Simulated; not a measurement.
Species: Es. Configuration: [Rn] 5f11 7s2. All-electron calculation, Dirac Kohn-Sham, BLYP, spin-unpolarised, spherical densities, finite nucleus; open shells fill j = l - 1/2 first; Fermi nuclear charge, rms radius 5.85 fm (estimated from 0.836 A^(1/3) + 0.57 fm). Program: a radial shooting solver on a logarithmic mesh with Libxc functionals.

Normalised radial functions P(r) = r R(r) (large component), r in bohr:

| r | 6s1/2 | 6p3/2 |
|---|---|---|
| 0.001141 | 0.0924 | 0.0019 |
| 0.001338 | 0.1006 | 0.0026 |
| 0.001571 | 0.1090 | 0.0035 |
| 0.001843 | 0.1173 | 0.0046 |
| 0.002163 | 0.1254 | 0.0061 |
| 0.002538 | 0.1328 | 0.0081 |
| 0.002979 | 0.1390 | 0.0106 |
| 0.003496 | 0.1436 | 0.0139 |
| 0.004102 | 0.1459 | 0.0182 |
| 0.004853 | 0.1447 | 0.0240 |
| 0.005695 | 0.1392 | 0.0309 |
| 0.006683 | 0.1285 | 0.0396 |
| 0.007842 | 0.1115 | 0.0501 |
| 0.009203 | 0.0873 | 0.0628 |
| 0.0108 | 0.0553 | 0.0777 |
| 0.01267 | 0.0157 | 0.0945 |
| 0.01487 | -0.0306 | 0.1127 |
| 0.01745 | -0.0811 | 0.1311 |
| 0.02065 | -0.1341 | 0.1487 |
| 0.02423 | -0.1780 | 0.1608 |
| 0.02843 | -0.2075 | 0.1648 |
| 0.03337 | -0.2136 | 0.1565 |
| 0.03916 | -0.1880 | 0.1317 |
| 0.04595 | -0.1260 | 0.0876 |
| 0.05392 | -0.0296 | 0.0243 |
| 0.06328 | 0.0887 | -0.0531 |
| 0.07426 | 0.2047 | -0.1331 |
| 0.08784 | 0.2872 | -0.2000 |
| 0.1031 | 0.2920 | -0.2248 |
| 0.121 | 0.2029 | -0.1926 |
| 0.142 | 0.0276 | -0.0971 |
| 0.1666 | -0.1872 | 0.0460 |
| 0.1955 | -0.3621 | 0.1966 |
| 0.2294 | -0.4116 | 0.2982 |
| 0.2692 | -0.2856 | 0.2982 |
| 0.3159 | -0.0064 | 0.1746 |
| 0.3737 | 0.3388 | -0.0567 |
| 0.4386 | 0.5637 | -0.2926 |
| 0.5147 | 0.5622 | -0.4429 |
| 0.604 | 0.3020 | -0.4309 |
| 0.7088 | -0.1370 | -0.2398 |
| 0.8318 | -0.6009 | 0.0778 |
| 0.9761 | -0.9392 | 0.4260 |
| 1.145 | -1.0703 | 0.7093 |
| 1.344 | -0.9998 | 0.8667 |
| 1.59 | -0.7849 | 0.8819 |
| 1.866 | -0.5379 | 0.7811 |
| 2.19 | -0.3202 | 0.6164 |
| 2.57 | -0.1647 | 0.4364 |
| 3.016 | -0.0723 | 0.2770 |
| 3.539 | -0.0267 | 0.1566 |
| 4.153 | -0.0081 | 0.0779 |
| 4.873 | -0.0019 | 0.0335 |
| 5.719 | -0.0004 | 0.0122 |
| 6.765 | 0.0000 | 0.0034 |
| 7.939 | 0.0000 | 0.0008 |
| 9.316 | 0.0000 | 0.0001 |
| 10.93 | 0.0000 | 0.0000 |
| 12.83 | 0.0000 | 0.0000 |

6s1/2: eigenvalue -57.288 eV, 5 radial nodes at r = 0.0134, 0.0562, 0.145, 0.317, 0.677 bohr, <r> = 1.28 bohr, 90 % of the charge inside 1.83 bohr. 6p3/2: eigenvalue -21.258 eV, 4 radial nodes at r = 0.0568, 0.159, 0.360, 0.802 bohr, <r> = 1.72 bohr, 90 % of the charge inside 2.52 bohr.

The calculation behind this took 0.24 s of wall time on one thread (processor not recorded).
